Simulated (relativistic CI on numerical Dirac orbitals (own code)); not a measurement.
# Rf II: computed level list

These numbers are calculated, not measured: Dirac-Coulomb-Breit CI, separate exchange-only KLI orbitals for each configuration, a model potential for QED, valence Slater integrals scaled by 0.85, P86 correlation energy added to each configuration (own radial code, finite nucleus).

Configurations in the expansion (outside the closed core [Rn] 5f14): 6d7s², 6d²7s, 6d³, 6d7s7p, 7s²7p, 6d²7p, 6d7s7d, 7s²6f, 7s²8p, 7s²8s, 6d7s7f, 7s²9s, 6d7s8s, 7s²7d, 6d7p², 7p³, 6f7p², 7p²8p, 7s7p², 7p²7d. Double excitations out of closed p, d and f shells are left out; levels of such configurations are missing from the list, as are those of other unlisted configurations, and high levels can miss mixing partners. These lack a partner that the ground configuration has and come out too high: 7s²8s, 7s²9s.

The lowest level is 6d7s² ²D3/2, with 90 % of that term; Hund's rules for 6d7s² give ²D with J = 3/2, in agreement.

```
No.  Configuration  Term     J  E (eV)    %  Landé g  Lifetime (s)    jj configuration (%)
  1          6d7s²    ²D   3/2  0.0000   90    0.799                            6d3/2 (90)
  2          6d7s²    ²D   5/2  0.6574   87    1.200      6.28e-01              6d5/2 (87)
  3          6d²7s    ⁴F   3/2  1.7554   95    0.418                       6d3/2^2 7s (82)
  4          6d²7s    ⁴F   5/2  1.9466   93    1.031      3.45e+00         6d3/2^2 7s (51)
  5          7s²7p   ²P°   1/2  2.0409   81    0.652      1.17e-07              7p1/2 (81)
  6          6d²7s    ⁴F   7/2  2.2523   98    1.235      1.17e+00     6d3/2 6d5/2 7s (90)
  7          6d²7s    ⁴F   9/2  2.6015   96    1.325      1.69e+00         6d5/2^2 7s (62)
  8          6d²7s    ⁴P   1/2  2.6993   89    2.587                       6d3/2^2 7s (64)
  9          6d²7s    ⁴P   3/2  2.9389   93    1.681                   6d3/2 6d5/2 7s (95)
 10          6d²7s    ⁴P   5/2  2.9467   59    1.409                   6d3/2 6d5/2 7s (67)
 11         6d7s7p   ⁴F°   3/2  3.2544   79    0.502      5.06e-08     6d3/2 7s 7p1/2 (96)
 12          6d²7s    ²F   5/2  3.3211   69    1.025      1.87e-02     6d3/2 6d5/2 7s (70)
 13          6d²7s    ²D   3/2  3.3333   55    0.967                   6d3/2 6d5/2 7s (61)
 14          6d²7s    ²P   1/2  3.6055   71    0.772                   6d3/2 6d5/2 7s (63)
 15          6d²7s    ²G   7/2  3.6350   64    0.971      2.68e-02     6d3/2 6d5/2 7s (93)
 16         6d7s7p   ⁴F°   5/2  3.6787   62    1.066      2.45e-08     6d3/2 7s 7p1/2 (78)
 17          7s²7p   ²P°   3/2  3.7935   54    1.318      3.07e-08              7p3/2 (54)
 18          6d²7s    ²G   9/2  3.8070   90    1.121      9.38e-02     6d3/2 6d5/2 7s (58)
 19          6d²7s    ²D   5/2  3.8273   55    1.222      2.62e-03         6d5/2^2 7s (80)
 20          6d²7s    ²P   3/2  4.0612   51    1.199                       6d5/2^2 7s (69)
 21          6d²7s    ²F   7/2  4.0795   60    1.063      1.36e-03         6d5/2^2 7s (81)
 22         6d7s7p   ⁴P°   5/2  4.4466   35    1.356      2.03e-08     6d5/2 7s 7p1/2 (91)
 23         6d7s7p   ⁴D°   1/2  4.4605   85    0.182      1.13e-08     6d3/2 7s 7p1/2 (64)
 24         6d7s7p   ⁴F°   7/2  4.6276   73    1.265      2.61e-08     6d5/2 7s 7p1/2 (73)
 25         6d7s7p   ⁴D°   3/2  4.6561   52    1.280      8.21e-09              7p3/2 (29)
 26            6d³    ⁴F   3/2  4.9293   90    0.439                          6d3/2^3 (55)
 27         6d7s7p   ²D°   3/2  4.9641   56    0.872      1.55e-08     6d5/2 7s 7p1/2 (42)
 28         6d7s7p   ⁴F°   5/2  5.0174   22    1.083      8.14e-09     6d5/2 7s 7p1/2 (45)
 29          6d²7s    ²S   1/2  5.1230   76    2.000                       6d5/2^2 7s (73)
 30            6d³    ⁴F   5/2  5.1767   96    1.035                    6d3/2^2 6d5/2 (85)
 31            6d³    ⁴F   7/2  5.4502   94    1.222                    6d3/2 6d5/2^2 (62)
 32         6d7s7p   ⁴D°   5/2  5.4603   36    1.164      4.93e-09     6d3/2 7s 7p3/2 (70)
 33         6d7s7p   ⁴P°   1/2  5.6401   91    2.487      2.01e-08     6d3/2 7s 7p3/2 (94)
 34         6d7s7p   ⁴P°   3/2  5.6428   61    1.517      1.01e-08     6d3/2 7s 7p3/2 (76)
 35         6d7s7p   ⁴D°   7/2  5.6674   64    1.349      1.30e-08     6d3/2 7s 7p3/2 (53)
 36            6d³    ⁴F   9/2  5.6979   80    1.285                    6d3/2 6d5/2^2 (43)
 37         6d7s7p   ⁴F°   9/2  5.9008   99    1.334      2.62e-08     6d5/2 7s 7p3/2 (99)
 38            6d³    ⁴P   1/2  6.0006   93    2.562      8.03e-07      6d3/2^2 6d5/2 (66)
 39            6d³    ⁴P   3/2  6.0047   76    1.579      4.21e-07      6d3/2^2 6d5/2 (54)
 40         6d7s7p   ²D°   3/2  6.0251   48    0.871      1.07e-09     6d3/2 7s 7p3/2 (49)
 41          6d²7p   ⁴G°   5/2  6.1088   32    1.067      5.29e-09     6d5/2 7s 7p3/2 (42)
 42            6d³    ⁴P   5/2  6.2475   89    1.560      8.51e-07      6d3/2 6d5/2^2 (60)
 43            6d³    ²H   9/2  6.2968   64    1.011                    6d3/2^2 6d5/2 (59)
 44            6d³    ²G   7/2  6.3086   86    0.911                    6d3/2 6d5/2^2 (53)
 45         6d7s7p   ²D°   5/2  6.3812   23    1.058      2.55e-09     6d5/2 7s 7p3/2 (48)
 46            6d³    ²D   3/2  6.5481   63    0.959      4.44e-07      6d3/2 6d5/2^2 (77)
 47          6d²7p   ⁴G°   7/2  6.5565   36    1.093      2.76e-09  6d3/2 6d5/2 7p1/2 (43)
 48         6d7s7p   ²P°   1/2  6.7073   63    0.643      6.20e-10     6d3/2 7s 7p3/2 (56)
 49            6d³    ²H  11/2  6.7589  100    1.091                   6d3/2 6d5/2^2 (100)
 50         6d7s7p   ²F°   5/2  6.7637   51    0.865      9.40e-10     6d3/2 7s 7p3/2 (59)
 51         6d7s7p   ²P°   3/2  6.7975   49    1.215      1.59e-09     6d5/2 7s 7p3/2 (58)
 52         6d7s7p   ²F°   7/2  6.8580   57    1.144      3.74e-09     6d5/2 7s 7p3/2 (43)
 53            6d³    ²D   5/2  6.9402   83    1.211      8.40e-07      6d3/2 6d5/2^2 (60)
 54            6d³    ²G   9/2  6.9747   57    1.058                          6d5/2^3 (71)
 55         6d7s7p   ²F°   5/2  7.0375   33    1.082      1.76e-09     6d5/2 7s 7p3/2 (49)
 56         6d7s7p   ²F°   7/2  7.0484   37    1.116      1.25e-09  6d3/2 6d5/2 7p1/2 (40)
 57            6d³    ²P   1/2  7.1570   66    0.797      5.16e-08      6d3/2 6d5/2^2 (56)
 58            6d³    ²F   5/2  7.4013   73    0.935      3.86e-07      6d3/2^2 6d5/2 (48)
 59          6d²7p   ⁴G°   9/2  7.4344   57    1.159      2.48e-09  6d3/2 6d5/2 7p1/2 (54)
 60          6d²7p   ⁴F°   3/2  7.4375   69    0.611      9.92e-10  6d3/2 6d5/2 7p1/2 (26)
 61            6d³    ²F   7/2  7.5021   90    1.137      8.72e-07      6d3/2 6d5/2^2 (77)
 62         6d7s7p   ²P°   1/2  7.5073   27    0.880      2.00e-09      6d3/2^2 7p1/2 (41)
 63          7s7p²    ⁴P   1/2  7.5540   80    2.477      4.63e-09         7s 7p1/2^2 (62)
 64          6d²7p   ⁴P°   1/2  7.6089   33    1.564      2.18e-09  6d3/2 6d5/2 7p1/2 (93)
 65          6d²7p   ⁴D°   3/2  7.6206   24    1.117      1.49e-09  6d3/2 6d5/2 7p1/2 (41)
 66            6d³    ²P   3/2  7.6353   60    1.268      1.81e-07            6d5/2^3 (52)
 67          6d²7p   ⁴F°   5/2  7.6819   28    1.129      1.07e-09  6d3/2 6d5/2 7p1/2 (44)
 68         6d7s7p   ²P°   3/2  7.7550   39    1.260      1.14e-09  6d3/2 6d5/2 7p1/2 (43)
 69         6d7s7p   ²P°   1/2  7.7695   55    0.549      1.60e-09     6d5/2 7s 7p3/2 (44)
 70          6d²7p   ⁴F°   5/2  7.8148   47    1.069      1.35e-09      6d3/2^2 7p3/2 (42)
```

Energies count from the lowest computed level; ° marks odd parity; lifetimes are radiative, by E1, M1, E2 decay to levels of this space only; some are left blank where a channel outside the calculation adds to the decay or the decay crosses a small, uncertain gap. Filled j subshells are mostly left out of the jj labels.

The mean weight of the leading LS term, summed over parents, in these 70 levels is 66 %, and that of the leading jj configuration (from the same eigenvectors) 63 %.

For a near-neutral ion this model can misplace configurations by up to about 10,000 cm⁻¹ (more where the count of f electrons changes) and terms by 10 to 25 % of their spread. Rates follow the energies as ν³ (E1, M1) or ν⁵ (E2), so they and the lifetimes can be off by large factors. The fine structure of a lone outer electron comes out too small, for d and f at times inverted, and misplaced configurations move strength between like terms.

LS names give the leading component of a level, which can be under half, so a name can repeat, a term be missing and a line seem to break the LS rules.

The calculation behind this took 4.8 s of wall time on one thread of Arm Neoverse N1. The host was shared with other jobs, which can slow a run.
